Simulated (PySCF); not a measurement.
Intended: C$_{3}$H$_{6}$Cl, doublet, at a GFN2-xTB geometry, PySCF with HF/6-31G, IEF-PCM(water).

The PySCF input:
```python
from pyscf import gto, scf, solvent

mol = gto.M(
    atom='''
C     0.83519170   -0.01173686   -0.93776301
C     2.08474253   -0.17763721   -0.16953693
C    -0.25450716    0.77739373   -0.46643008
H     0.67704263   -0.66350502   -1.78253322
H     2.08522732   -1.13752773    0.35804127
Cl   -1.35014793   -0.28336693    0.71590498
H     2.94854628   -0.18908383   -0.83515052
H     2.20315945    0.61218429    0.56844018
H     0.02373643    1.60046062    0.18458636
H    -0.97775952    1.06659151   -1.22138880
''',
    basis='6-31g',
    spin=1,
    verbose=3,
)

mf = scf.UHF(mol)
mf.PCM()
mf.kernel()
```

The log (banner, timings and long lists left out):

```
converged SCF energy = -576.475880777851  <S^2> = 0.78286684  2S+1 = 2.0326011
```

### Question
Diagnose this run.

### Answer
mf.PCM() returns a new object, which wasn't kept. The run ends without an error, but with the wrong result: -576.47588 Eh against -576.48423 Eh for the correct input (5.24 kcal/mol). Mend: mf = mf.PCM().
```diff
 mf = scf.UHF(mol)
-mf.PCM()
+mf = mf.PCM()
+mf.with_solvent.method = 'IEF-PCM'
+mf.with_solvent.eps = 78.3553
 mf.kernel()
```
